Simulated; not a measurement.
Reaction (ligand exchange at the Si–S bond): `CBS[SiH2]C` + `BO` → `BO[SiH2]C` + `CBS`

Isolated molecules relaxed with PBE0-D4/def2-TZVP; ΔE leaves out vibrations. CBS: MP2 limit from def2 TZ/QZ plus the TZ coupled-cluster correction, frozen cores. This one scheme is used for every species. DFT in def2-TZVPP. HSE06 is defined as in plane-wave codes. One conformer a species, not always the lowest.

```json
{"level": "PBE-D4", "ΔE (kcal/mol)": "-4.5", "difference from CCSD(T)/CBS": "3.1"}
{"level": "r2SCAN0-D4", "ΔE (kcal/mol)": "-7.5", "difference from CCSD(T)/CBS": "0.1"}
{"level": "HSE06-D4", "ΔE (kcal/mol)": "-5.4", "difference from CCSD(T)/CBS": "2.2"}
{"level": "CAM-B3LYP-D4", "ΔE (kcal/mol)": "-9.9", "difference from CCSD(T)/CBS": "-2.3"}
{"level": "ωB97X-V", "ΔE (kcal/mol)": "-8.0", "difference from CCSD(T)/CBS": "-0.4"}
{"level": "PBE", "ΔE (kcal/mol)": "-5.5", "difference from CCSD(T)/CBS": "2.1"}
{"level": "BHLYP", "ΔE (kcal/mol)": "-11.2", "difference from CCSD(T)/CBS": "-3.6"}
{"level": "SCS-MP2/def2-TZVPP", "ΔE (kcal/mol)": "-8.7", "difference from CCSD(T)/CBS": "-1.1"}
{"level": "MP2/def2-QZVPP", "ΔE (kcal/mol)": "-7.0", "difference from CCSD(T)/CBS": "0.6"}
{"level": "CCSD/CBS(def2)", "ΔE (kcal/mol)": "-8.6", "difference from CCSD(T)/CBS": "-1.0"}
{"level": "CCSD(T)/CBS", "ΔE (kcal/mol)": "-7.6", "difference from CCSD(T)/CBS": "0"}
```

Largest T1 diagnostic among the species: 0.014.

The D4 term adds +1.5 kcal/mol with B3LYP and +0.9 kcal/mol with PBE0; it sums over pairs of atoms, weighted by their polarisabilities, and B3LYP, whose exchange is more repulsive, gets the larger term. From BLYP to BHLYP (50 % exact exchange), in def2-TZVPP and without D4, ΔE moves by −1.6 kcal/mol. In def2-TZVPP, CCSD(T) changes the Hartree–Fock value by +5.2 kcal/mol (the triples alone add +1.0 kcal/mol) and MP2 changes it by +6.1 kcal/mol.

B3LYP here is the variant with VWN-RPA as its local correlation; programs differ in this.

CCSD(T)/CBS has its own doubt, a few kJ/mol and more with outer-core shells, so smaller differences from it don't rank the levels.

Wall-clock times of runs on species here (5 to 14 atoms): HSE06-D4/def2-TZVPP single point (2 runs), 0.86 to 2.4 s each on 2 threads; PBE0-D4/def2-TZVPP single point (4 runs), 0.65 to 3.8 s each on 2 to 4 threads; B3LYP-D4/def2-TZVPP single point (4 runs), 0.85 to 6.5 s each on 2 to 4 threads; MP2/def2-QZVPP single point (3 runs), 8.5 to 28 s each on 2 to 4 threads; CCSD(T)/def2-QZVPP single point, 37 s on 2 threads; PBE0-D4/def2-TZVP vibrational analysis (4 runs), 13 s to 4.5 min each on 2 to 4 threads. They ran on AMD EPYC 9R45 or Arm Neoverse V2 (where recorded). Some hosts were shared, and the program was a development build.
